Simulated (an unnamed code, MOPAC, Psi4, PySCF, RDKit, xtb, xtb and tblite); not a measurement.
Conformational energy of SMILES [Si](F)(F)(F)[SiH2]CC(F)(F)F (C₂H₄F₆Si₂). Scanned: dihedral C2–C5–Si6–Si7; all other coordinates were relaxed at B3LYP-D3(BJ)/def2-SVP. Points at φ and −φ are mirror images.

Geometry of the scan point at -105° (Å):
```
14

F     -2.9682     1.1471     0.9145
C     -2.2418     0.3751     0.0918
F     -2.6111     0.6744    -1.1670
F     -2.6013    -0.9058     0.3222
C     -0.7605     0.5636     0.2942
Si     0.3178    -0.5931    -0.7825
Si     1.1422    -2.2425     0.6420
F      1.1902    -1.6429     2.1424
F      2.6372    -2.7180     0.2758
F      0.2266    -3.5653     0.6949
H     -0.5308     0.3976     1.3573
H     -0.5180     1.6120     0.0644
H      1.4815     0.1731    -1.3061
H     -0.4494    -1.1924    -1.9035
```

GFN2-xTB, on its own relaxed geometries (the stored frames are those of B3LYP-D3(BJ)/def2-SVP) (xtb and tblite); MMFF94 // B3LYP-D3(BJ)/def2-SVP (RDKit); B3LYP-D3(BJ)/def2-TZVP // B3LYP-D3(BJ)/def2-SVP (Psi4); PBE-D3(BJ)/def2-TZVP // B3LYP-D3(BJ)/def2-SVP (Psi4); wB97M-V/def2-TZVP // B3LYP-D3(BJ)/def2-SVP (Psi4); RHF/cc-pVDZ // B3LYP-D3(BJ)/def2-SVP (unnamed code); MP2/cc-pVDZ = MP2 on RHF/cc-pVDZ, frozen core // B3LYP-D3(BJ)/def2-SVP in the unnamed code; CCSD/cc-pVDZ = unnamed code with CCSD on RHF/cc-pVDZ, frozen core // B3LYP-D3(BJ)/def2-SVP; CCSD(T)/cc-pVDZ = CCSD(T) on RHF/cc-pVDZ, frozen core // B3LYP-D3(BJ)/def2-SVP in the unnamed code; MP2/cc-pVTZ = MP2 on RHF/cc-pVTZ, frozen core // B3LYP-D3(BJ)/def2-SVP run with the unnamed code; PM3, restricted, heats of formation // B3LYP-D3(BJ)/def2-SVP (MOPAC); GFN1-xTB // B3LYP-D3(BJ)/def2-SVP (xtb); RMP2/3-21G = restricted MP2 (frozen core)/3-21G // B3LYP-D3(BJ)/def2-SVP (PySCF); RKS-B3LYP/6-311+G** = restricted B3LYP/6-311+G**, spherical d, density fitting // B3LYP-D3(BJ)/def2-SVP (PySCF); RKS-M06-2X/6-31G* = restricted M06-2X/6-31G*, spherical d, density fitting // B3LYP-D3(BJ)/def2-SVP (PySCF 2.14.0).

Least-squares fit of E(φ) = a0 + Σ (a_n cos nφ + b_n sin nφ), n = 1 to 4, to the 12 scan points, in kcal/mol above the lowest point of each profile (levels whose profile four harmonics don't fit are not listed):

```json
[
 {"method": "GFN2-xTB", "a0": "1.11", "a1": "0.78", "b1": "0.00", "a2": "0.10", "b2": "0.00", "a3": "0.61", "b3": "0.00", "a4": "-0.02", "b4": "0.00", "rms of fit": "0.01"},
 {"method": "MMFF94", "a0": "3.15", "a1": "-2.83", "b1": "0.00", "a2": "0.22", "b2": "0.00", "a3": "1.56", "b3": "0.00", "a4": "-0.17", "b4": "0.00", "rms of fit": "0.22"},
 {"method": "B3LYP-D3(BJ)/def2-TZVP", "a0": "0.67", "a1": "-0.11", "b1": "0.00", "a2": "-0.04", "b2": "0.00", "a3": "0.80", "b3": "0.00", "a4": "-0.06", "b4": "0.00", "rms of fit": "0.10"},
 {"method": "PBE-D3(BJ)/def2-TZVP", "a0": "0.59", "a1": "-0.04", "b1": "0.00", "a2": "-0.05", "b2": "0.00", "a3": "0.74", "b3": "0.00", "a4": "-0.07", "b4": "0.00", "rms of fit": "0.09"},
 {"method": "wB97M-V/def2-TZVP", "a0": "0.84", "a1": "-0.36", "b1": "0.00", "a2": "-0.04", "b2": "0.00", "a3": "0.82", "b3": "0.00", "a4": "-0.06", "b4": "0.00", "rms of fit": "0.05"},
 {"method": "RHF/cc-pVDZ", "a0": "0.64", "a1": "0.06", "b1": "0.00", "a2": "0.05", "b2": "0.00", "a3": "0.82", "b3": "0.00", "a4": "-0.02", "b4": "0.00", "rms of fit": "0.08"},
 {"method": "MP2/cc-pVDZ", "a0": "0.96", "a1": "-0.42", "b1": "0.00", "a2": "0.02", "b2": "0.00", "a3": "0.93", "b3": "0.00", "a4": "-0.04", "b4": "0.00", "rms of fit": "0.04"},
 {"method": "CCSD/cc-pVDZ", "a0": "0.88", "a1": "-0.35", "b1": "0.00", "a2": "0.03", "b2": "0.00", "a3": "0.87", "b3": "0.00", "a4": "-0.03", "b4": "0.00", "rms of fit": "0.04"},
 {"method": "CCSD(T)/cc-pVDZ", "a0": "0.93", "a1": "-0.42", "b1": "0.00", "a2": "0.02", "b2": "0.00", "a3": "0.88", "b3": "0.00", "a4": "-0.03", "b4": "0.00", "rms of fit": "0.04"},
 {"method": "MP2/cc-pVTZ", "a0": "0.81", "a1": "-0.27", "b1": "0.00", "a2": "-0.03", "b2": "0.00", "a3": "0.91", "b3": "0.00", "a4": "-0.09", "b4": "0.00", "rms of fit": "0.07"},
 {"method": "PM3", "a0": "0.85", "a1": "0.88", "b1": "0.00", "a2": "-0.13", "b2": "0.00", "a3": "-0.14", "b3": "0.00", "a4": "0.24", "b4": "0.00", "rms of fit": "0.11"},
 {"method": "GFN1-xTB", "a0": "0.59", "a1": "-0.14", "b1": "0.00", "a2": "-0.08", "b2": "0.00", "a3": "0.58", "b3": "0.00", "a4": "0.02", "b4": "0.00", "rms of fit": "0.05"},
 {"method": "RMP2/3-21G", "a0": "1.67", "a1": "-1.05", "b1": "0.00", "a2": "0.31", "b2": "0.00", "a3": "0.94", "b3": "0.00", "a4": "0.26", "b4": "0.00", "rms of fit": "0.01"},
 {"method": "RKS-B3LYP/6-311+G**", "a0": "0.81", "a1": "0.30", "b1": "0.00", "a2": "0.06", "b2": "0.00", "a3": "0.73", "b3": "0.00", "a4": "-0.05", "b4": "0.00", "rms of fit": "0.10"},
 {"method": "RKS-M06-2X/6-31G*", "a0": "1.22", "a1": "-0.86", "b1": "0.00", "a2": "-0.07", "b2": "0.00", "a3": "0.76", "b3": "0.00", "a4": "0.06", "b4": "0.00", "rms of fit": "0.01"}
]
```

MMFF94 has few fitted parameters for silicon.
